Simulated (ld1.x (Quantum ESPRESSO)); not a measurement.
# Au: ultrasoft pseudisation with PBE, scalar-relativistic reference atom.

The input file (ld1.x (Quantum ESPRESSO) 7.5):

```
&input
   title='Au', zed=79., rel=1, dft='PBE', iswitch=3,
   config='[Xe] 4f14 5d10 6s0 6p0',
   nld=3, rlderiv=2.00, eminld=-7.0, emaxld=5.0, deld=0.02
 /
 &inputp
   pseudotype=3, tm=.true., lloc=-2, rcloc=1.50,
   nlcc=.true., new_core_ps=.true., rcore=1.50,
   which_augfun='PSQ', rmatch_augfun=1.40,
   file_pseudopw='Au.UPF', file_wfcaegen='ae.wfc', file_wfcncgen='nc.wfc', file_beta='beta', file_chi='chi', file_wfcusgen='us.wfc'
 /
6
6S  1  0   0.00   0.00  1.60  1.85  0.0
6S  1  0   0.00  -0.55  1.60  1.85  0.0
5P  2  1   6.00   0.00  1.40  1.65  0.0
6P  3  1   0.00   0.00  1.40  1.65  0.0
5D  3  2  10.00   0.00  1.65  1.80  0.0
5D  3  2   0.00   0.30  1.65  1.80  0.0
 &test
   configts(1)='5p6 5d10 6s0 6p0'
 /
```

Command:

```bash
ld1.x < Au.in > Au.out
```

Output (shortened: banner, matrices, multipoles, cross overlaps and the repeated all-electron block are left out):

```
[... start of the log left out ...]
     s(4F/4F) =  1.000000  <r> =   0.4987  <r2> =    0.3016  r(max) =   0.3746
     s(5D/5D) =  1.000000  <r> =   1.5751  <r2> =    2.9590  r(max) =   1.2129
     s(6S/6S) =  1.000000  <r> =   2.6436  <r2> =    7.9325  r(max) =   2.2379
     s(6P/6P) =  1.000000  <r> =   3.6529  <r2> =   15.2447  r(max) =   3.0589

     ------------------------ End of All-electron run ------------------------

     --------------------- Generating US pseudopotential ---------------------

      Generating local potential from pseudized AE potential:
      Matching radius rcloc =   1.5000
      Enforcing V''(0)=0 (lloc=-2)

      Local pseudo, rcloc= 1.500 Estimated cut-off energy=    14.44 Ry

      Computing core charge for nlcc:

       r > 1.50 : true rho core
      Core charge pseudized with two Bessel functions
      Integrated core pseudo-charge :   4.03
      Wfc-us  6S rcutus= 1.832  Estimated cut-off energy=    35.46 Ry
      Wfc-us  6S rcutus= 1.832  Estimated cut-off energy=    35.87 Ry
      Wfc-us  5P rcutus= 1.658  Estimated cut-off energy=    31.15 Ry
      Wfc-us  6P rcutus= 1.658  Estimated cut-off energy=    57.10 Ry
      Wfc-us  5D rcutus= 1.787  Estimated cut-off energy=    36.29 Ry
      Wfc-us  5D rcutus= 1.787  Estimated cut-off energy=    45.18 Ry

     Q pseudized with Bessel functions
     Expected ecutrho=     219.6720 due to l1=  2   l2=  2

 %%%%%%%%%%%%%%%%%%%%%%%%%%%%%%%%%%%%%%%%%%%%%%%%%%%%%%%%%%%%%%%%%%%%%%%%%%%%%%
     Error in routine chargeps (1):
     negative rho
 %%%%%%%%%%%%%%%%%%%%%%%%%%%%%%%%%%%%%%%%%%%%%%%%%%%%%%%%%%%%%%%%%%%%%%%%%%%%%%

     stopping ...
```

The run stopped because the spherical valence density built from the smooth waves and the augmentation charge turned negative at some radius.

The run took about 0.96 s on one core of a shared server CPU.
